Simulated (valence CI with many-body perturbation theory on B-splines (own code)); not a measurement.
# Sensitivity of CI+MBPT for Mt4+

Calculated by relativistic CI+MBPT: five valence electrons over a frozen Dirac-Fock core [Rn] 5f14, a basis of 6 s, 6 p, 5 d, 5 f, 1 g functions for each j, with the one-electron correlation potential Σ1 (screened to all orders), the two-electron term Σ2, the three-electron term Σ3, Breit, model QED; selected single and double excitations, second order for the rest, scaled by the run's own slope (own B-spline code, finite nucleus).

No measured spectrum was set against this ion. As an estimate, terms of the open shell hold to 2 to 4 % of their energy, and close levels can change places; different configurations can be misplaced against each other by 1,000 to 8,000 cm⁻¹. Among the levels kept, up to 1100 cm⁻¹ of a level comes from second order outside the variational space, and about a tenth of that is noise between levels of different J, which matters for small intervals. Only levels of the ground parity were solved; by the run's estimate the other parity begins above the list, which can be wrong where configurations are misplaced.

The reference run has the lowest level (6d3/2^4 6d5/2) J=5/2 and an ionisation energy of 50.7819 eV. Its largest variational space holds 10000 state functions.

Levels are named by their leading jj configuration (3d3/2^4 stands for four electrons in 3d with j = 3/2), which in mixed levels can hold well under half, so a name can repeat and another be missing. Letters in brackets count levels of one name in rising energy.

Changed runs:
A. Davidson tolerance 2e-05 → 0.0003
B. core polarisation of operators on → off
C. shift of the energy in Σ1 (hartree) 0 → -1.35
D. start configuration 6d5 → 6d6 (bad on purpose)

Excitation energies of the reference run in cm⁻¹, and shifts in cm⁻¹:

```tsv
Level	Reference	A	B	C
(6d3/2^4 7s) J=1/2	8460	+0.4	0	-864
(6d3/2^3 6d5/2^2) J=5/2 [a]	13713	-0.1	0	-75
(6d3/2^3 6d5/2 7s) J=3/2 [a]	19219	+0.2	0	-605
(6d3/2^3 6d5/2^2) J=7/2 [a]	22705	-0.3	0	-120
(6d3/2^3 6d5/2 7s) J=3/2 [b]	23767	+0.2	0	-607
(6d3/2^3 6d5/2^2) J=5/2 [b]	25276	-0.3	0	-268
(6d3/2^3 6d5/2^2) J=11/2	26011	0	0	-98
(6d3/2^3 6d5/2^2) J=1/2	26596	+0.2	0	-487
(6d3/2^3 6d5/2^2) J=9/2	27312	-0.1	0	-149
(6d3/2^3 6d5/2 7s) J=5/2	29069	-0.1	0	-966
(6d3/2^3 6d5/2^2) J=7/2 [b]	29906	-0.3	0	-583
(6d3/2^3 6d5/2 7s) J=9/2	33220	+0.1	0	-896
Ionisation energy (eV)	50.7819	+4.8e-05	0	-0.3697
```

No effect on these energies: B.

Run D: It gave no result: the electrons of core and valence do not add up to the charge. The program said: "core and valence hold 106 electrons, the ion has 105".

Time and hardware: 4 of the runs behind this needed 1.8 to 2.2 min of wall time each, on one thread of AMD EPYC 7R43 (Zen 3). The hosts were shared with other jobs.
